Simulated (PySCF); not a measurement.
Here is a job for PySCF.
```python
from pyscf import gto, scf, dft

mol = gto.Mole()
mol.atom = '''
    Si   -0.006668   -0.002780    0.122759
    H     0.047787    1.131724   -0.834069
    H     0.045568   -1.092808   -0.884561
'''
mol.basis = 'sto-3g'
mol.charge = 0
mol.spin = 0
mol.verbose = 4
mol.build()

mf = dft.RKS(mol)
mf.xc = 'wb97x'
mf.kernel()
```

### Question
Give the dipole moment at the level WB97X/STO-3G run with PySCF.

### Answer
0.20 D

### Question
Predict the nuclear repulsion energy from WB97X/STO-3G.

### Answer
10.2148 Eh

### Question
Give the number of basis functions at the level WB97X/STO-3G.

### Answer
11

### Question
Predict the HOMO-LUMO gap from WB97X/STO-3G.

### Answer
9.53 eV

### Question
Predict the Mulliken (on the basis functions themselves) charges in atom order from WB97X/STO-3G.

### Answer
Si1 0.37, H2 -0.19, H3 -0.19
